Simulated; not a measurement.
All-electron atom: Eu2+ in [Kr] 4d10 4f7 5s1 5p6 5d1 (not the ground configuration).

Method: Dirac Kohn-Sham, BLYP, spin-unpolarised, spherical densities, finite nucleus; open shells are shared between the two j in proportion to 2j + 1; Fermi nuclear charge, rms radius 5.1115 fm; computed with a radial shooting solver on a logarithmic mesh with Libxc functionals.

Energy parts (eV):
part                      energy
total                 -295240.96
kinetic                320982.71
electron-nucleus      -723421.02
Hartree                113823.43
exchange-correlation    -6626.08

Orbitals (lengths in bohr, moments of r in powers of bohr; <r^-3> diverges for s and p1/2):
| orbital | occ. | eigenvalue (eV) | <r^-3> | small-component weight |
|---|---|---|---|---|
| 1s1/2 | 2 | -48337.05 | - | 5.50e-02 |
| 2s1/2 | 2 | -7948.322 | - | 1.21e-02 |
| 2p1/2 | 2 | -7542.588 | - | 1.22e-02 |
| 2p3/2 | 4 | -6894.285 | 9389 | 1.13e-02 |
| 3s1/2 | 2 | -1761.897 | - | 3.81e-03 |
| 3p1/2 | 2 | -1586.478 | - | 3.76e-03 |
| 3p3/2 | 4 | -1454.337 | 1975 | 3.52e-03 |
| 3d3/2 | 4 | -1150.410 | 330.8 | 3.40e-03 |
| 3d5/2 | 6 | -1121.650 | 295.2 | 3.33e-03 |
| 4s1/2 | 2 | -363.2480 | - | 1.21e-03 |
| 4p1/2 | 2 | -295.4917 | - | 1.13e-03 |
| 4p3/2 | 4 | -266.3314 | 436.7 | 1.05e-03 |
| 4d3/2 | 4 | -154.7324 | 61.67 | 8.82e-04 |
| 4d5/2 | 6 | -149.5027 | 54.29 | 8.59e-04 |
| 5s1/2 | 1 | -61.0220 | - | 2.57e-04 |
| 5p1/2 | 2 | -42.5142 | - | 2.04e-04 |
| 5p3/2 | 4 | -38.5039 | 59.32 | 1.83e-04 |
| 4f5/2 | 3 | -19.8491 | 7.168 | 4.83e-04 |
| 4f7/2 | 4 | -19.2132 | 6.906 | 4.74e-04 |
| 5d3/2 | 0.4 | -15.3354 | 3.980 | 8.24e-05 |
| 5d5/2 | 0.6 | -15.0060 | 3.456 | 7.92e-05 |

The highest occupied level is 5d5/2 at -15.006 eV. Summed over all electrons, <r^2> = 43.62 bohr^2, which gives a Langevin (diamagnetic) susceptibility term of -34.5 x 10^-6 cm^3/mol.

Timing: the calculation behind this took 0.17 s on one thread (processor not recorded).
